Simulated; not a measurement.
A geometry optimisation was started from the structure below. Hf(OH)3 (intended: SMILES [OH][Hf]([OH])[OH]), bond Hf1-O4 stretched by 1.4 A.

```xyz
7

Hf     0.2280    -0.0866    -0.0555
O      1.7118    -0.1660    -1.1789
H      1.7266     0.3987    -1.9614
O     -0.6551    -1.4764     2.7563
H     -1.5093    -1.2515     3.1424
O     -0.8943     1.1117    -0.9266
H     -0.6076     1.4701    -1.7764
```
Charge 0, spin multiplicity 2.

Level of theory: PBE0/def2-TZVP with def2 ECPs, unrestricted.

After 25 energy evaluations the energy has fallen by 103.9 kcal/mol and the stretched bond closes again, giving the intended Hf(OH)3. Against the start: No longer counted as bonds: Hf1–H7 (2.47 → 2.87 Å), which was no real bond but a hydroxyl hydrogen just inside the distance limit until the Hf–O–H angle opened. Newly counted as bonds: Hf1–O4 (3.26 → 1.92 Å). The end point (C3h): minimum.

Final geometry:
Distances (Å): Hf1–O2 1.924, Hf1–O4 1.924, Hf1–O6 1.924, O2–H3 0.951, O4–H5 0.951, O6–H7 0.951; angles (°): O2–Hf1–O4 120.0, O2–Hf1–O6 120.0, O4–Hf1–O6 120.0, Hf1–O2–H3 173.5, Hf1–O4–H5 173.5, Hf1–O6–H7 173.5.

At the end point <S²> = 0.75. Spin–orbit coupling is left out, which matters for heavy atoms. The multiplicity was held at 2; other spin states were not compared, and one may lie lower. Bonds are judged by distance (1.2 times the sum of covalent radii, 1.32 for bridging hydrogen, 1.5 where pieces are held stiffly; atoms across a flat four-ring of two O, N, S or halogen bridges, and doubly bridged s-block atoms, are not joined).
